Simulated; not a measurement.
Reaction (cleavage of the B–Si bond): `B[SiH](F)F` + `OCO[SiH3]` → `BOCO[SiH3]` + `F[SiH2]F`

Computed with an electronic-structure code on PBE0-D4/def2-TZVP structures; ΔE is electronic, products minus reactants. CCSD(T)/CBS is the MP2 limit (def2-TZVPP, def2-QZVPP) plus CCSD(T) − MP2 in def2-TZVPP, frozen cores. This one scheme is used for every species. DFT in def2-TZVPP. HSE06 is defined as in plane-wave codes. Each species was taken in one conformer, which may not be the lowest.

```
           level  ΔE (eV)
         BLYP-D4    -1.90
      r2SCAN0-D4    -1.86
        HSE06-D4    -1.79
          B2PLYP    -1.92
          revPBE    -1.71
   CCSD/def2-SVP    -2.04
CCSD(T)/def2-SVP    -2.07
  MP2/def2-TZVPP    -1.96
```

Q: What does CCSD(T)/CBS give? (An estimate is asked.)

A: The calculation gave: -1.87 eV. The listed levels differ from it by -0.03, 0.01, 0.08, -0.05, 0.16, -0.17, -0.20, -0.09 eV.

Largest T1 diagnostic among the species: 0.013.

At CCSD(T), def2-SVP lies −0.20 eV from the extrapolated value and def2-TZVPP −0.02 eV. Leaving LDA and LC-ωPBE aside and taking each functional with its dispersion term where it has one, the values, not all of them listed here, spread over 0.17 eV, from CAM-B3LYP-D4 to revPBE-D4. LDA lies −0.14 eV from PBE without D4.

CCSD(T)/CBS has its own doubt, a few kJ/mol and more with outer-core shells, so smaller differences from it don't rank the levels.

Wall-clock times of runs on species here (5 to 12 atoms): revPBE-D4/def2-TZVPP single point (4 runs), 0.45 to 2.5 s each; PBE0-D4/def2-TZVP vibrational analysis (4 runs), 4.1 s to 3.2 min each. They ran on 2 to 4 threads of Arm Neoverse V1 or Arm Neoverse V2 (where recorded). Some hosts were shared with other jobs. The program was a development build.
